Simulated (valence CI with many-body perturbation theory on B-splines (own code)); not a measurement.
**E1 transitions of Rn⁵⁵⁺**

Method: configuration interaction combined with many-body perturbation theory (CI+MBPT): three valence electrons over a frozen Dirac-Fock core [Ar] 3d10, a basis of 11 s, 11 p, 10 d, 8 f, 5 g, 2 h functions for each j, with the one-electron correlation potential Σ1, the two-electron term Σ2, the three-electron term Σ3, Breit, model QED; selected CI, second order for the rest, scaled by the run's own slope (own B-spline code, finite nucleus).

No measured spectrum was set against this ion. As an estimate, large intervals hold to a few tenths of a per cent, small ones and those within an open d or f shell to about a per cent.

Lines 201 to 250 of 564 in falling wavelength, among levels below 1278.8 eV, chosen from the strongest by gf and those to the six lowest levels. Wavelengths and rates use the calculated energies. Electric multipoles are in the length gauge with retardation, E1 and E2 with the static RPA response of the core. Weak lines are less certain than strong ones. Lines between different terms over intervals too small for the method are left out, as are lines whose strength nearly cancels. Where a level lies close to another of its J and parity, the split of strength between their lines is uncertain. The highest levels of a list are the least certain.

Levels are named by their leading jj configuration (3d3/2^4 stands for four electrons in 3d with j = 3/2), which in mixed levels can hold well under half, so a name can repeat and another be missing. Letters in brackets count levels of one name in rising energy.

```tsv
λ vac (Å)	Upper	Lower	A (s⁻¹)	S (a.u.)
49.20	(4s 4p3/2 4d5/2) J=3/2 [b]	(4s 4p3/2^2) J=1/2	5.68e+11	1.33e-01
49.18	(4s 4p3/2 4d5/2) J=5/2 [b]	(4s 4p3/2^2) J=3/2	1.15e+12	4.05e-01
49.17	(4p1/2 4p3/2 4f5/2) J=5/2 [b]	(4p1/2 4p3/2 4d3/2) J=3/2 [b]	5.08e+11	1.79e-01
49.09	(4s 4p3/2 4d5/2) J=7/2 [a]	(4s 4p3/2^2) J=5/2	5.26e+11	2.46e-01
49.05	(4p1/2 4p3/2 4f5/2) J=3/2 [b]	(4p1/2 4p3/2 4d3/2) J=1/2 [b]	3.06e+11	7.13e-02
49.04	(4p1/2 4p3/2 4d5/2) J=5/2 [b]	(4p1/2 4p3/2^2) J=3/2	1.10e+12	3.84e-01
49.04	(4s 4d5/2^2) J=5/2	(4s 4p3/2 4d5/2) J=3/2 [a]	9.95e+10	3.48e-02
49.02	(4s 4d5/2 4f5/2) J=5/2 [b]	(4s 4p3/2 4f5/2) J=3/2 [b]	2.13e+11	7.43e-02
49.00	(4p1/2 4d5/2^2) J=5/2	(4p1/2 4p3/2 4d5/2) J=5/2 [a]	3.97e+11	1.38e-01
48.97	(4s 4d5/2 4f5/2) J=3/2 [a]	(4s 4d3/2 4d5/2) J=5/2 [b]	1.48e+11	3.42e-02
48.79	(4s 4d5/2 4f5/2) J=3/2 [b]	(4s 4p3/2 4f5/2) J=3/2 [b]	3.01e+11	6.91e-02
48.79	(4s 4d5/2 4f5/2) J=7/2 [b]	(4s 4p3/2 4f5/2) J=7/2 [a]	1.93e+11	8.84e-02
48.75	(4s 4d3/2 4d5/2) J=7/2 [b]	(4s 4p3/2 4d3/2) J=5/2 [a]	1.09e+11	5.00e-02
48.71	(4p3/2^2 4d5/2) J=5/2 [b]	(4p3/2^3) J=3/2	1.49e+12	5.11e-01
48.71	(4p1/2 4p3/2 4f5/2) J=1/2	(4p1/2 4p3/2 4d3/2) J=1/2 [b]	3.32e+11	3.78e-02
48.70	(4s 4p3/2 4f7/2) J=5/2 [a]	(4s 4p3/2 4d3/2) J=3/2 [b]	3.30e+11	1.13e-01
48.68	(4s^2 4f5/2) J=5/2	(4s^2 4d3/2) J=3/2	2.82e+11	9.64e-02
48.68	(4s 4p1/2 4f5/2) J=3/2	(4s 4p1/2 4d3/2) J=1/2	3.30e+11	7.52e-02
48.65	(4s 4p3/2 4f5/2) J=3/2 [c]	(4s 4p3/2 4d3/2) J=1/2 [b]	3.60e+11	8.19e-02
48.64	(4p1/2 4d5/2^2) J=3/2	(4p1/2 4p3/2 4d5/2) J=3/2 [a]	3.81e+11	8.65e-02
48.57	(4s 4d5/2 4f5/2) J=5/2 [b]	(4s 4d3/2 4d5/2) J=5/2 [c]	1.44e+11	4.90e-02
48.55	(4s 4d3/2 4f5/2) J=3/2 [a]	(4s 4d3/2^2) J=3/2	2.11e+11	4.76e-02
48.53	(4s 4p1/2 4d5/2) J=5/2 [b]	(4s 4p1/2 4p3/2) J=5/2	1.37e+11	4.62e-02
48.40	(4s 4d5/2 4f5/2) J=1/2	(4s 4p3/2 4f5/2) J=3/2 [a]	3.67e+11	4.10e-02
48.26	(4s 4d3/2 4f5/2) J=5/2 [a]	(4s 4d3/2^2) J=3/2	1.58e+11	5.26e-02
48.24	(4s 4p3/2 4f5/2) J=7/2 [b]	(4s 4p3/2 4d3/2) J=5/2 [b]	5.19e+11	2.30e-01
48.22	(4s 4d3/2 4f5/2) J=3/2 [b]	(4s 4d3/2^2) J=1/2	3.38e+11	7.48e-02
48.19	(4p1/2 4d5/2^2) J=9/2	(4p1/2 4p3/2 4d5/2) J=9/2	1.39e+11	7.70e-02
48.14	(4s 4p1/2 4d5/2) J=3/2	(4s 4p1/2 4p3/2) J=5/2	2.62e+10	5.76e-03
48.11	(4s 4p3/2 4f5/2) J=3/2 [a]	(4s 4p3/2 4d3/2) J=1/2 [a]	2.25e+11	4.94e-02
48.10	(4s 4d5/2 4f5/2) J=9/2	(4s 4d3/2 4d5/2) J=9/2	2.49e+11	1.37e-01
48.05	(4s 4d3/2 4f5/2) J=7/2 [b]	(4s 4d3/2^2) J=5/2	4.79e+11	2.10e-01
48.00	(4s 4d3/2 4f5/2) J=5/2 [b]	(4s 4d3/2^2) J=5/2	2.35e+11	7.70e-02
47.96	(4s 4d3/2 4d5/2) J=5/2 [b]	(4s 4p3/2 4d3/2) J=3/2 [a]	3.76e+11	1.23e-01
47.96	(4s 4d5/2^2) J=3/2	(4s 4p3/2 4d5/2) J=3/2 [a]	3.26e+11	7.11e-02
47.87	(4p1/2 4p3/2 4f7/2) J=7/2 [b]	(4p1/2 4p3/2 4d3/2) J=5/2 [b]	1.19e+11	5.16e-02
47.86	(4s 4d3/2 4f5/2) J=1/2	(4s 4d3/2^2) J=1/2	5.84e+11	6.32e-02
47.70	(4s 4p3/2 4f7/2) J=9/2 [a]	(4s 4p3/2 4d3/2) J=7/2	4.56e+11	2.44e-01
47.69	(4s 4p3/2 4f5/2) J=7/2 [a]	(4s 4p3/2 4d3/2) J=5/2 [a]	6.32e+11	2.71e-01
47.60	(4s 4d5/2^2) J=5/2	(4s 4p3/2 4d5/2) J=5/2 [a]	4.14e+11	1.32e-01
47.50	(4s 4d5/2 4f5/2) J=3/2 [a]	(4s 4d3/2 4d5/2) J=3/2	5.31e+11	1.12e-01
47.49	(4p1/2 4p3/2 4f5/2) J=7/2 [b]	(4p1/2 4p3/2 4d3/2) J=5/2 [b]	7.89e+11	3.34e-01
47.40	(4s 4p3/2 4f5/2) J=5/2	(4s 4p3/2 4d3/2) J=3/2 [b]	1.77e+11	5.58e-02
47.33	(4s 4d5/2 4f5/2) J=5/2 [a]	(4s 4d3/2 4d5/2) J=5/2 [a]	5.06e+11	1.59e-01
47.30	(4s 4p3/2 4f7/2) J=7/2 [b]	(4s 4p3/2 4d3/2) J=5/2 [b]	3.63e+11	1.51e-01
47.27	(4s 4p3/2 4f5/2) J=1/2	(4s 4p3/2 4d3/2) J=1/2 [a]	3.79e+11	3.95e-02
47.27	(4s 4d3/2 4d5/2) J=5/2 [c]	(4s 4p3/2 4d3/2) J=5/2 [a]	2.27e+11	7.11e-02
47.21	(4s 4d3/2 4d5/2) J=5/2 [c]	(4s 4p3/2 4d3/2) J=3/2 [a]	2.94e+11	9.16e-02
47.17	(4s 4p3/2 4d5/2) J=7/2 [b]	(4s 4p3/2^2) J=5/2	7.29e+11	3.02e-01
47.14	(4p1/2 4d5/2^2) J=7/2	(4p1/2 4p3/2 4d5/2) J=7/2 [a]	1.25e+11	5.16e-02
```

The calculation behind this needed 98 s of wall time on one thread of Arm Neoverse V1. The host was shared, so the time is rough.
